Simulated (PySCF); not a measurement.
**C3H9FGeO**

C3H9FGeO is a small molecule, neutral, singlet. The structure, one conformer, was relaxed in the gas phase by PBE0-D3(BJ)/def2-SVP. No frequency run checks that it is a minimum.

SMILES: CC(C)(F)[O][GeH3]

```xyz
15

C    -0.576    0.145   -0.133
C    -0.977    1.458    0.505
C    -1.703   -0.859   -0.255
O     0.485   -0.413    0.551
Ge    2.090   -0.650   -0.224
F    -0.147    0.438   -1.436
H    -1.804    1.926   -0.047
H    -0.114    2.138    0.504
H    -1.288    1.286    1.545
H    -2.047   -1.153    0.746
H    -1.335   -1.753   -0.777
H    -2.547   -0.435   -0.818
H     1.973   -1.612   -1.417
H     2.896   -1.279    0.920
H     2.686    0.704   -0.645
```
Atom numbers follow the order of the file, from 1.

Shieldings: GIAO PBE0/pcSseg-1. Shifts are against computed references at the same level: C TMS (σ 184.4 ppm), H TMS (σ 31.27 ppm). Core levels by delta-SCF with SCAN, pcX-2 on the ionised atom and pcseg-1 elsewhere, spin-free X2C; from the vacuum level, for chosen atoms.

Problem. Give the shieldings and core levels atom by atom.

Solution. 
```
      atoms        bonded to  σ (ppm)  δ (ppm)  core level (eV)
         C1  2 C + 1 F + 1 O     67.7    116.7        1s 294.25
      C2 C3        1 C + 3 H    155.4     29.0        1s 290.75
         O4       1 C + 1 Ge    247.1        -        1s 537.67
        Ge5        1 O + 3 H   1438.3        -                -
         F6              1 C    278.9        -        1s 692.00
   H7 H8 H9              1 C    29.84     1.43                -
H10 H11 H12              1 C    29.84     1.43                -
H13 H14 H15             1 Ge    26.25     5.01                -
```

Values are those of this one static structure, with the three H of a rotating XH3 group averaged; atoms that internal rotation interchanges would show their mean in an NMR spectrum.

Problem. Which of C1, C2 holds its core electrons tightest, and by how much against the loosest?

Solution. C1 (bonded to 2 C + 1 F + 1 O), by 3.51 eV over C2 (bonded to 1 C + 3 H).

Problem. By CAM-B3LYP/def2-SVPD (TDDFT singlets, Tamm-Dancoff triplets, ionisation by delta-SCF), where does absorption start, and what does vertical ionisation take?

Solution. The lowest singlet lies at 6.99 eV (f 0.012), the strongest of the first 6 at 8.60 eV (f 0.045), the lowest triplet at 6.62 eV; vertical ionisation takes 10.05 eV.

Shieldings and excitations lack spin-orbit coupling, which matters at and next to atoms heavier than Zn.

Run times: 3 timed runs behind this (inputs of 15 atoms) took 23 to 95 s of wall time each, on one thread of Arm Neoverse V2. Among them: PBE0/pcSseg-1 NMR shielding, 23 s; TDDFT CAM-B3LYP/def2-SVPD, 95 s. This isn't a like-for-like benchmark. The hosts were shared, so the times are rough.
